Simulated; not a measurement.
All-electron atom: Sc4+ in [Ne] 3s2 3p5.

Calculated with a radial shooting solver on a logarithmic mesh with Libxc functionals: Dirac Kohn-Sham, revPBE, spin-unpolarised, spherical densities, point nucleus; open shells are shared between the two j in proportion to 2j + 1.

Energy parts (eV):
total: -20676.424
kinetic: 20861.812
electron-nucleus: -48226.122
Hartree: 7708.410
exchange-correlation: -1020.524

Orbitals (lengths in bohr, moments of r in powers of bohr):
| orbital | occ. | eigenvalue (eV) | <1/r> | small-component weight |
|---|---|---|---|---|
| 1s1/2 | 2 | -4454.020 | 20.77 | 5.65e-03 |
| 2s1/2 | 2 | -530.6164 | 4.313 | 9.68e-04 |
| 2p1/2 | 2 | -447.5981 | 4.239 | 9.45e-04 |
| 2p3/2 | 4 | -442.9477 | 4.190 | 9.36e-04 |
| 3s1/2 | 2 | -105.6862 | 1.361 | 2.11e-04 |
| 3p1/2 | 1.66667 | -83.7517 | 1.258 | 1.86e-04 |
| 3p3/2 | 3.33333 | -83.1669 | 1.249 | 1.85e-04 |

The highest occupied level is 3p3/2 at -83.167 eV. The density falls to 0.001 e/bohr^3 at r = 2.59 bohr.

The run behind this took 0.07 s (wall time) on one thread (processor not recorded).
